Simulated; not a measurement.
Sr4+, 34 electrons, occupied as [Ar] 3d10 4s2 4p4 (the NIST ground configuration). Calculated with a radial shooting solver on a logarithmic mesh with Libxc functionals: scalar-relativistic Kohn-Sham, LDA (Slater exchange, Perdew-Wang correlation), spin-polarised, spherical densities, point nucleus; open shells are filled with parallel spins first (spin-orbit coupling, left out, can overturn this in heavy ions).

Local quantities along the radius. ELF = 1/(1 + alpha^2) is the electron localisation function; alpha = (tau - tau_W)/tau_unif compares the Pauli kinetic energy density with that of the uniform gas (summed over spins). tau is taken from the large components.

| r (bohr) | ELF | alpha |
|---|---|---|
| 0.001731 | 1.000 | 0.02039 |
| 0.002254 | 1.000 | 0.02080 |
| 0.002958 | 1.000 | 0.02179 |
| 0.003852 | 0.999 | 0.02348 |
| 0.005056 | 0.999 | 0.02632 |
| 0.006637 | 0.999 | 0.03088 |
| 0.008642 | 0.999 | 0.03808 |
| 0.01134 | 0.997 | 0.05073 |
| 0.01489 | 0.995 | 0.07399 |
| 0.01939 | 0.986 | 0.1188 |
| 0.02545 | 0.954 | 0.2203 |
| 0.03314 | 0.831 | 0.4506 |
| 0.04349 | 0.523 | 0.9558 |
| 0.05709 | 0.308 | 1.499 |
| 0.07434 | 0.388 | 1.256 |
| 0.09758 | 0.657 | 0.7224 |
| 0.1281 | 0.781 | 0.5302 |
| 0.1668 | 0.657 | 0.7220 |
| 0.2189 | 0.310 | 1.493 |
| 0.285 | 0.351 | 1.360 |
| 0.3741 | 0.691 | 0.6693 |
| 0.4911 | 0.775 | 0.5383 |
| 0.6395 | 0.587 | 0.8387 |
| 0.8394 | 0.225 | 1.856 |
| 1.093 | 0.414 | 1.190 |
| 1.435 | 0.810 | 0.4840 |
| 1.883 | 0.776 | 0.5373 |
| 2.452 | 0.398 | 1.230 |
| 3.218 | 0.034 | 5.309 |
| 4.224 | 0.000 | 46.43 |

On this mesh the ELF has minima near r = 0.057, 0.25, 0.84 bohr, which separate the shells, and maxima near 0.0015 (1.00), 0.13 (0.78), 0.49 (0.78), 1.6 (0.83).

Self-consistent cycle (total energy in hartree, residual of the potential): 1: -3160.716456, 1e+01; 2: -3168.324316, 6e+00; 3: -3171.471654, 5e-01; 4: -3171.501121, 4e-01; 5: -3171.511564, 9e-02; 6: -3171.512843, 9e-03; 7: -3171.512837, 4e-03; 8: -3171.512830, 2e-04; 9: -3171.512830, 1e-04; 10: -3171.512830, 6e-05; 11: -3171.512830, 3e-06; 12: -3171.512830, 7e-07; 13: -3171.512830, 3e-09.

Cost: the run behind this took 0.26 s (wall time) on one thread (processor not recorded).
